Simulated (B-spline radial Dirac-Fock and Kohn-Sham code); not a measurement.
**Electron momentum distribution of Ra⁸¹⁺: Compton profiles**

System: radium as Ra⁸¹⁺ in the configuration [He] 2s2 2p3.

Calculated with an atomic code on a B-spline grid, using the impulse approximation on configuration-average Dirac-Fock orbitals. pz is in atomic units of momentum; subshell profiles are per electron, for a selection of subshells; open shells are spread over both j values by their weights.

| pz | J total | J 1s1/2 | J 2s1/2 | J 2p3/2 |
| --- | --- | --- | --- | --- |
| 0 | 0.1147 | 0.00793 | 0.0274 | 0.0154 |
| 1.5 | 0.1143 | 0.00792 | 0.0273 | 0.0154 |
| 2.2 | 0.1139 | 0.00792 | 0.0270 | 0.0154 |
| 3.2 | 0.1129 | 0.00790 | 0.0266 | 0.0154 |
| 4.7 | 0.1109 | 0.00788 | 0.0256 | 0.0153 |
| 6.9 | 0.1067 | 0.00782 | 0.0237 | 0.0153 |
| 10 | 0.09873 | 0.00769 | 0.0201 | 0.0150 |
| 15 | 0.08286 | 0.00741 | 0.0138 | 0.0140 |
| 22 | 0.06016 | 0.00688 | 0.00664 | 0.0112 |
| 32 | 0.03607 | 0.00593 | 0.00184 | 0.00666 |
| 47 | 0.01819 | 0.00442 | 0.000716 | 0.00236 |
| 69 | 0.008351 | 0.00263 | 0.000632 | 0.000475 |
| 100 | 0.003358 | 0.00121 | 0.000317 | 6.54e-05 |
| 150 | 0.0009889 | 0.000383 | 9.16e-05 | 5.68e-06 |

J(0) = 0.1147. The 2s1/2 subshell gives the largest part, 48 %.

Mean momentum ⟨p⟩ by subshell (a.u.): 1s1/2 103, 2s1/2 37.7, 2p1/2 48.8, 2p3/2 40.6.
